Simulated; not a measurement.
Reaction (cleavage of the Al–B bond): `C[BH][AlH2]` + `[F][Al]([F])[SH]` → `[F][Al]([F])[S][AlH2]` + `BC`

Program: an electronic-structure code. Geometries: PBE0-D4/def2-TZVP. ΔE: electronic, gas phase. CBS: MP2 limit from def2 TZ/QZ plus the TZ coupled-cluster correction, frozen cores. This one scheme is used for every species. DFT in def2-TZVPP. Each species was taken in one conformer, which may not be the lowest. Close contacts that the SMILES don't draw, and that count in the energies: Al···F 1.99 Å in `[F][Al]([F])[S][AlH2]`.

Question: Is it downhill or uphill in electronic energy at CCSD(T)/CBS, and by how much? (An estimate is asked.)

Answer: The calculation gave: Downhill: ΔE = -1.91 eV.

Question: What do these levels give: PBE-D4, CAM-B3LYP-D4, r2SCAN0, BHLYP, CCSD/def2-SVP, MP2/def2-QZVPP? (Best estimate.)

Answer: Computed: PBE-D4 -1.76, CAM-B3LYP-D4 -1.84, r2SCAN0 -1.96, BHLYP -1.86, CCSD/def2-SVP -1.97, MP2/def2-QZVPP -2.02 eV.

Largest T1 diagnostic among the species: 0.012.

From PBE to PBE0 (25 % exact exchange), in def2-TZVPP and without D4, ΔE moves by −0.08 eV. At CCSD(T), def2-SVP lies −0.09 eV from the extrapolated value and def2-TZVPP +0.04 eV. Leaving LDA and LC-ωPBE aside and taking each functional with its dispersion term where it has one, the values, not all of them listed here, spread over 0.26 eV, from r2SCAN0-D4 to revPBE-D4. LDA lies −0.12 eV from PBE without D4.

Wall-clock times of runs on species here (5 to 9 atoms): CCSD(T)/def2-SVP single point (4 runs), 0.7 to 3.8 s each; CAM-B3LYP-D4/def2-TZVPP single point (4 runs), 1.1 to 6 s each; MP2/def2-QZVPP single point (3 runs), 5.5 to 22 s each; PBE0-D4/def2-TZVP vibrational analysis (4 runs), 26 s to 2.5 min each. They ran on 2 threads of AMD EPYC 9R45 or Arm Neoverse V1 (where recorded). Some hosts were shared with other jobs. The program was a development build.
